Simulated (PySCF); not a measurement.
Molfile (atoms numbered from 1):
```
CH4O4Si
     RDKit          3D

 10  9  0  0  0  0  0  0  0  0999 V2000
    2.0013    1.0095    0.2354 O   0  0  0  0  0  0  0  0  0  0  0  0
    1.7971   -0.1481   -0.0354 C   0  0  0  0  0  0  0  0  0  0  0  0
    0.6124   -0.7135   -0.1705 O   0  0  0  0  0  0  0  0  0  0  0  0
   -0.9176    0.0781   -0.0646 Si  0  0  0  0  0  4  0  0  0  0  0  0
   -0.6555    1.5285    0.6476 O   0  0  0  0  0  0  0  0  0  0  0  0
   -1.9289   -0.8682    0.8078 O   0  0  0  0  0  0  0  0  0  0  0  0
    2.6157   -0.8779   -0.2032 H   0  0  0  0  0  0  0  0  0  0  0  0
   -1.4442    0.1032   -1.4395 H   0  0  0  0  0  0  0  0  0  0  0  0
    0.2889    1.7724    0.6199 H   0  0  0  0  0  0  0  0  0  0  0  0
   -1.8654   -0.8173    1.7667 H   0  0  0  0  0  0  0  0  0  0  0  0
  1  2  2  0
  2  3  1  0
  3  4  1  0
  4  5  1  0
  4  6  1  0
  2  7  1  0
  4  8  1  0
  5  9  1  0
  6 10  1  0
M  END
```

Geometry: PBE0-D3(BJ)/def2-SVP; GIAO shifts from PySCF 2.14, gas phase, non-relativistic, averaged over equivalent atoms.

At PBE0/pcSseg-1 (129 basis functions, 17 s wall time on 1 thread of an x86-64 server CPU, shared host):
```csv
atoms,δ (ppm)
O1,436.4
O3,247.2
O5/O6,72.1
C2,167.8
Si4,-42.6
H7,7.87
H8,4.58
H9/H10,3.97
```

References, each an isolated molecule treated in the same way: H2O for ¹⁷O (σ = 334.56 ppm); ¹³C (σ = 184.41 ppm) and ²⁹Si (σ = 351.99 ppm) and ¹H (σ = 31.27 ppm) against TMS.

Question: What do these become at B97-2/pcSseg-2?

Answer: 
```csv
atoms,δ at B97-2/pcSseg-2,change
O1,418.3,-18.1
O3,239.9,-7.3
O5/O6,68.6,-3.5
C2,168.5,+0.7
Si4,-49.6,-7.0
H7,8.08,+0.21
H8,4.77,+0.19
H9/H10,4.04,+0.07
```

Chemical shifts δ = σref − σ; H2O for ¹⁷O (326.24 ppm); TMS for ¹³C (183.46 ppm) and ²⁹Si (347.59 ppm) and ¹H (31.36 ppm), all at this level.

The largest change is at O1 (carbonyl oxygen). Cost: 279 basis functions, 46 s wall time on 1 thread of an x86-64 server CPU, shared host.

Unscaled 17O shifts of doubly bonded oxygen tend to come out too high, by tens of ppm or more. Experimental scales use liquid or dissolved standards, which lie at an offset from isolated H2O (liquid H2O: subtract about 36 ppm).
